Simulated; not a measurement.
Cost and result up the ladder for Ta(NMe)(OiPr)3 (C₁₀H₂₄NO₃Ta) (39 atoms). Charge 0, multiplicity 1. Geometry: r2SCAN-D4/def2-SVP.

Cartesian coordinates in Å:
```
Ta 0.0332 0.0357 -0.2621
N 1.6967 0.4425 0.2623
C 3.0206 0.8203 0.6069
H 3.7001 -0.0545 0.6491
H 3.4530 1.5343 -0.1218
H 3.0628 1.3062 1.6024
O -0.3717 1.0952 -1.8232
C -1.4377 1.4539 -2.6799
C -2.0698 2.7458 -2.1802
C -2.4452 0.3145 -2.7848
H -0.9998 1.6354 -3.6818
H -2.5165 2.5876 -1.1840
H -2.8600 3.0923 -2.8652
H -1.3080 3.5353 -2.0954
H -1.9548 -0.6084 -3.1323
H -2.9030 0.1140 -1.7994
H -3.2561 0.5605 -3.4887
O -1.1760 0.4196 1.1757
C -1.1775 0.9501 2.4937
C -0.6837 2.3897 2.4740
C -0.3471 0.0583 3.4054
H -2.2314 0.9339 2.8336
H 0.3633 2.4234 2.1288
H -0.7365 2.8401 3.4779
H -1.2940 2.9980 1.7886
H -0.7292 -0.9740 3.3865
H 0.7007 0.0467 3.0608
H -0.3725 0.4204 4.4453
O -0.0540 -1.8440 -0.6333
C 0.7719 -2.9989 -0.6527
C 1.3053 -3.2720 0.7465
C 1.8826 -2.8259 -1.6791
H 0.1221 -3.8406 -0.9628
H 1.9333 -2.4271 1.0760
H 1.9113 -4.1916 0.7685
H 0.4746 -3.3849 1.4602
H 1.4600 -2.6053 -2.6716
H 2.5378 -1.9880 -1.3869
H 2.4950 -3.7382 -1.7574
```

The program on 2 threads of AMD EPYC 7R13 on a shared host and a share (18 GiB) of an NVIDIA H100 80GB HBM3. Times are rough, and most runs start from the orbitals of an earlier one. ωB97X-V/def2-TZVP serves as the yardstick here, not as an exact answer. Differences are given only for rows in sets of like size (and for xTB, whose basis is part of the method), since another set adds its own error. Binding counts from free atoms at the same level (Ta quartet, N quartet, C triplet, H doublet, O triplet; other spins of the atoms weren't run), without zero-point energy or a counterpoise term.

In the def2 sets Ta takes a core potential; there is no spin–orbit coupling. Correlated methods freeze 14 core orbitals; core or outer-core shells of Ta are correlated, in sets that lack core-valence functions. Single mean-field runs in def2-TZVP are fitted with def2-universal-jkfit.

Correlated methods converge slowly with the basis.

```tsv
level	functions	binding energy per atom (eV)	difference from ωB97X-V/def2-TZVP (eV)	remarks
PBE-D4/def2-SVP	348	4.42	–	–
LDA (SPW92)/def2-TZVP	618	4.90	0.61	–
PBE-D4/def2-TZVP (with forces)	618	4.38	0.09	–
ωB97X-V/def2-TZVP	618	4.29	0.00	–
PBE0-D4/def2-TZVP	618	4.29	0.01	–
r2SCAN-D4/def2-TZVP	618	4.29	0.00	–
PBE0-D4/def2-SVP	348	4.34	–	–
MP2/def2-TZVP	618	4.22	-0.07	test for broken spin undecided
```

(1) Estimate how long each takes.

Results:

(1) PBE-D4/def2-SVP 2.5 s; LDA (SPW92)/def2-TZVP 2.6 s; PBE0-D4/def2-SVP 2.7 s; PBE0-D4/def2-TZVP 3.5 s; r2SCAN-D4/def2-TZVP 3.7 s; PBE-D4/def2-TZVP (with forces) 4.1 s; ωB97X-V/def2-TZVP 5.5 s; MP2/def2-TZVP 5.5 s. On shared hardware such times vary by a factor of up to 3.
